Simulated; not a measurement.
Species: Th V. Configuration: [Rn]. All-electron calculation, Dirac Kohn-Sham, PBE, spin-unpolarised, spherical densities, finite nucleus; Fermi nuclear charge, rms radius 5.7848 fm. Program: a radial shooting solver on a logarithmic mesh with Libxc functionals.

Spin-orbit splittings of the eigenvalues, e(l+1/2) - e(l-1/2), with zeta = 2 splitting/(2l+1) and mean radii in bohr:

shell  occ.  splitting (eV)  zeta (eV)  <r> j=l-1/2  <r> j=l+1/2
2p        6            3433       2288      0.04746      0.05741
3p        6           786.1      524.1       0.1430       0.1610
3d       10           161.4      64.54       0.1390       0.1443
4p        6           202.6      135.1       0.3303       0.3663
4d       10           37.49      14.99       0.3643       0.3752
4f       14           9.558      2.731       0.3676       0.3731
5p        6           46.45      30.96       0.7286       0.8073
5d       10           6.853      2.741       0.9124       0.9405
6p        6           8.412      5.608        1.677        1.864

The calculation behind this took 0.24 s of wall time on one thread (processor not recorded).
